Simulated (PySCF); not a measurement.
Rows and methods have been separated. Pair them.

Compound: C₃H₃CuN₂S (singlet state).
Bonds: Cu1–N2, Cu1–N8, N2–C3, C3–C4, N8–C9, C9–S10. Hydrogens: H5, H6, H7 on C4.

The closed-shell ground state was solved 3 times with PySCF (density fitting, gas phase), always in the pcSseg-1 (pcSseg-2 on Cu) basis (197 functions), with these functionals: B3LYP, PBE and PBE0. Geometry: PBE0-D3(BJ)/def2-SVP; no solvent, vibrations or thermal averaging.

```json
{"row": "P", "total energy (Eh)": "-2263.7360", "HOMO (eV)": "-4.65", "LUMO (eV)": "-2.18", "dipole (D)": "13.51"}
{"row": "Q", "total energy (Eh)": "-2263.7433", "HOMO (eV)": "-5.60", "LUMO (eV)": "-1.26", "dipole (D)": "14.82"}
{"row": "R", "total energy (Eh)": "-2264.4767", "HOMO (eV)": "-5.37", "LUMO (eV)": "-1.49", "dipole (D)": "14.51"}
```

Question: Which functional belongs to which row?

Answer: P = PBE, Q = PBE0, R = B3LYP. By rising HOMO–LUMO gap: PBE (GGA) 2.47 eV; B3LYP (global hybrid, 20 % exact exchange) 3.88 eV; PBE0 (global hybrid, 25 % exact exchange) 4.34 eV. Total energies of different functionals aren't bounds to one another; each is stationary for its own functional.

Wall-clock times with 10 atoms in the input: B3LYP/pcSseg-1 Cu:pcSseg-2 NMR shielding, 20 s; PBE0/pcSseg-1 Cu:pcSseg-2 NMR shielding, 33 s; PBE/pcSseg-1 Cu:pcSseg-2 NMR shielding, 33 s. They ran on one thread of Intel Xeon 6975P-C. Each time covers all that its run computed. The hosts were shared with other jobs, which can slow a run.
